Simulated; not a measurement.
Values are calculated unless marked as measured or tabulated.
The iodine ion I+, 52 electrons, occupied as [Kr] 4d10 5s2 5p3 6s1 (not the ground configuration). Code: a radial shooting solver on a logarithmic mesh with Libxc functionals. Model: scalar-relativistic Kohn-Sham, revPBE, spin-polarised, spherical densities, point nucleus; open shells are filled with parallel spins first (spin-orbit coupling, left out, can overturn this in heavy ions).

Normalised radial functions P(r) = r R(r), r in bohr:

| r | 4p down | 4d up | 5s down |
|---|---|---|---|
| 0.005132 | 0.0219 | 0.0003 | 0.0884 |
| 0.008097 | 0.0476 | 0.0011 | 0.1116 |
| 0.01288 | 0.1008 | 0.0037 | 0.1226 |
| 0.02032 | 0.1966 | 0.0125 | 0.0985 |
| 0.03231 | 0.3426 | 0.0402 | 0.0121 |
| 0.05139 | 0.4745 | 0.1157 | -0.1261 |
| 0.08108 | 0.3985 | 0.2774 | -0.1982 |
| 0.129 | -0.0988 | 0.5176 | -0.0262 |
| 0.2035 | -0.6852 | 0.6091 | 0.2685 |
| 0.3236 | -0.3583 | 0.1572 | 0.1167 |
| 0.5105 | 0.8677 | -0.7285 | -0.4008 |
| 0.812 | 1.2437 | -1.1410 | -0.1447 |
| 1.281 | 0.5246 | -0.7077 | 0.6841 |
| 2.038 | 0.0672 | -0.1958 | 0.7644 |
| 3.215 | 0.0019 | -0.0197 | 0.2789 |
| 5.113 | 0.0000 | -0.0004 | 0.0302 |
| 8.067 | 0.0000 | 0.0000 | 0.0006 |
| 12.83 | 0.0000 | 0.0000 | 0.0000 |

4p down: eigenvalue -141.43 eV, 2 radial nodes at r = 0.120, 0.374 bohr, <r> = 0.791 bohr, 90 % of the charge inside 1.16 bohr. 4d up: eigenvalue -64.377 eV, 1 radial node at r = 0.353 bohr, <r> = 0.921 bohr, 90 % of the charge inside 1.41 bohr. 5s down: eigenvalue -28.241 eV, 4 radial nodes at r = 0.0338, 0.134, 0.358, 0.879 bohr, <r> = 1.88 bohr, 90 % of the charge inside 2.72 bohr.

Timing: the run behind this needed 0.36 s of wall time on one thread of Arm Neoverse N1. The host was shared with other jobs.
